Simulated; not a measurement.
Reactions of C$_{2}$H$_{7}$FGaNO (`CN[C](O)(F)[GaH2]`).

Gas-phase electronic energies from the program, PBE0-D4/def2-TZVP geometries. CCSD(T)/CBS adds triple-zeta CCSD(T) − MP2 to the extrapolated MP2 energy (def2 sets, frozen cores). This one scheme is used for every species. DFT in def2-TZVPP. For Ga, Se outer-core shells are correlated without core-valence functions, which leaves a few kJ/mol of doubt a bond. Scalar relativity is left out up to krypton. Each species was taken in one conformer, which may not be the lowest.

```tsv
reaction	MP2/CBS(def2) (kcal/mol)	ωB97M-V (kcal/mol)	CCSD(T)/CBS(def2) (kcal/mol)
`CN[C](O)(F)[GaH2]` + `OCC(F)(F)F` → `FC(F)(F)C[O][GaH2]` + `CNC(O)F`	-27.3	-26.5	-26.7
`CN[C](O)(F)[GaH2]` + H₂Se → `[GaH2][SeH]` + `CNC(O)F`	-38.3	-36.6	-37.2
`CN[C](O)(F)[GaH2]` + PH₃ → `[PH2][GaH2]` + `CNC(O)F`	-21.1	-20.2	-20.7
`CN[C](O)(F)[GaH2]` + `N#C[SiH3]` → `N#C[SiH2][GaH2]` + `CNC(O)F`	-12.1	-12.9	-12.9
`CN[C](O)(F)[GaH2]` + `BN` → `B[NH][GaH2]` + `CNC(O)F`	-20.2	-18.2	-19.4
```

Largest T1 diagnostic: 0.014, for `[PH2][GaH2]`.

Wall-clock times of runs on species here: PBE0-D4/def2-TZVP vibrational analysis (11 runs), 4.5 s to 4.6 min each. They ran on 2 to 4 threads of various AMD EPYC and Arm Neoverse processors (where recorded), plus one NVIDIA H100 GPU for one of the runs. Some shared hosts and GPUs; development build.
